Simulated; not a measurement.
A nudged elastic band was laid between two geometries of C2H4BClTe (9 atoms, charge 0, multiplicity 1).

Level of theory: RKS B3LYP-D4/def2-SVP.

```json
{"movable images": "7", "climbing image": "yes", "spring": "5.0 eV/Å²", "optimiser": "quadratic models (default)", "start path": "IDPP", "force threshold": "0.05 eV/Å", "iteration limit": "60", "end points": "relaxed"}
```

Initial state:

```xyz
9
Properties=species:S:1:pos:R:3
B 1.748 -0.228 -0.668
C 0.564 -0.359 0.297
C -0.681 0.156 0.126
Cl -1.154 1.083 -1.264
Te -2.199 -0.146 1.595
H 1.647 0.376 -1.704
H 2.802 -0.742 -0.380
H 0.696 -0.918 1.233
H -3.336 0.732 0.748
```

Final state:

```xyz
9
Properties=species:S:1:pos:R:3
B 1.749 -0.223 -0.665
C 0.565 -0.355 0.299
C -0.682 0.151 0.124
Cl -1.157 1.070 -1.270
Te -2.202 -0.156 1.590
H 2.806 -0.728 -0.374
H 1.646 0.375 -1.705
H 0.700 -0.909 1.238
H -3.336 0.729 0.746
```

Task: What changes between the two ends?

Result: No bond is made or broken. The dihedral H7–B1–C2–C3 goes from 180 to 0°. The two ends are copies of one structure, up to a mirror image or an exchange of like atoms.

Task: Give the energies along the band, and the barrier.

Result: It converged. The highest image is number 4 of 0 to 8, 6.7 kcal/mol above the ends, which have the same energy within 2 meV. A vibrational analysis at the climbing image gives one clearly imaginary mode, 222i cm⁻¹: a first-order saddle point.

```json
{"image": "0", "path coordinate (Å)": "0.00", "energy (kcal/mol)": "0.0", "dihedral H7–B1–C2–C3 (°)": "180"}
{"image": "1", "path coordinate (Å)": "0.53", "energy (kcal/mol)": "0.8", "dihedral H7–B1–C2–C3 (°)": "-162"}
{"image": "2", "path coordinate (Å)": "1.07", "energy (kcal/mol)": "3.1", "dihedral H7–B1–C2–C3 (°)": "-139"}
{"image": "3", "path coordinate (Å)": "1.60", "energy (kcal/mol)": "5.7", "dihedral H7–B1–C2–C3 (°)": "-117"}
{"image": "4", "path coordinate (Å)": "2.13", "energy (kcal/mol)": "6.7", "dihedral H7–B1–C2–C3 (°)": "-95"}
{"image": "5", "path coordinate (Å)": "2.81", "energy (kcal/mol)": "5.6", "dihedral H7–B1–C2–C3 (°)": "-66"}
{"image": "6", "path coordinate (Å)": "3.49", "energy (kcal/mol)": "2.9", "dihedral H7–B1–C2–C3 (°)": "-39"}
{"image": "7", "path coordinate (Å)": "4.17", "energy (kcal/mol)": "0.7", "dihedral H7–B1–C2–C3 (°)": "-15"}
{"image": "8", "path coordinate (Å)": "4.85", "energy (kcal/mol)": "0.0", "dihedral H7–B1–C2–C3 (°)": "0"}
```

Task: What is the geometry of the highest image?

Result: 
```xyz
9
Properties=species:S:1:pos:R:3
B 1.689 0.095 -0.644
C 0.588 -0.078 0.447
C -0.697 -0.194 0.099
Cl -1.078 -0.106 -1.629
Te -2.305 -0.624 1.437
H 1.988 1.192 -1.047
H 2.293 -0.864 -1.061
H 0.845 -0.114 1.514
H -3.234 0.646 0.867
```

Task: What are the harmonic wavenumbers there?

Result: 222i, 112, 138, 162, 194, 280, 424, 536, 666, 731, 762, 899, 907, 1041, 1171, 1229, 1648, 2097, 2564, 2652, 3141 cm⁻¹.

The run took 8.7 min on 2 threads of Arm Neoverse V1, on a shared host, peak memory 0.27 GiB.
